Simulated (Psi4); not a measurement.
The Psi4 input:
```
memory 2 GB

molecule {
0 3
F     1.09170000   -0.61180000   -0.38280000
C     0.00120000    0.00460000    0.05840000
F    -1.06050000   -0.69170000   -0.33100000
F    -0.05690000    1.20690000   -0.50290000
H     0.02450000    0.09200000    1.15840000
}

set {
  basis def2-svp
  reference uks
}

energy('b3lyp')
print_variables()
```

**Question.** What does this run give for the <S^2>, total energy, dipole moment, number of basis functions, nuclear repulsion energy?

**Answer.** 
```json
{
  "<S^2>": "2.003",
  "total_energy": "-337.5732 Eh",
  "dipole_moment": "3.77 D",
  "number_of_basis_functions": "61",
  "nuclear_repulsion_energy": "134.2493 Eh"
}
```

These values belong to a triplet, an excited state of trifluoromethane, whose ground state is a closed-shell singlet. The SCF solution isn't shown to be the lowest triplet either.
